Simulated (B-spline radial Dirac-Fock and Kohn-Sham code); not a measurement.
# Lv: scattering cross sections and density moments

System: atomic livermorium in the configuration [Rn] 5f14 6d10 7s2 7p4 (predicted ground configuration).

The computed values come from a B-spline atomic structure program: relativistic Hartree-Fock (Dirac-Fock) wave functions, averaged over the configuration.

- Sum of ⟨r⟩: 66.37 bohr
- Sum of ⟨r²⟩: 97.93 bohr²
- Sum of ⟨1/r⟩: 1273.5 per bohr
- Langevin diamagnetic susceptibility: -77.6 × 10⁻⁶ cm³/mol
- Lamb shielding (α²/3)Σ⟨1/r⟩: 22600 ppm

Coherent scattering is the Thomson cross section weighted by f₀², without anomalous dispersion; incoherent scattering is Klein-Nishina weighted by S. The Lamb formula is the non-relativistic shielding expression. Electron correlation is left out.

```
hν (keV)  coherent (b)  incoherent (b)  incoherent per electron (b)
       1          8626           1.508                       0.0130
       2          7919           4.103                       0.0354
       5          5789           11.18                       0.0964
  8.0478          4302           16.85                        0.145
      10          3630           19.87                        0.171
 17.4793          2131           28.43                        0.245
      20          1840           30.59                        0.264
      30          1128           36.81                        0.317
      50         551.4           42.67                        0.368
     100         188.6           45.72                        0.394
     200         59.14           42.26                        0.364
     500         11.58           32.24                        0.278
    1000         3.214           24.07                        0.208
```

Incoherent scattering overtakes coherent scattering between 200 and 500 keV.
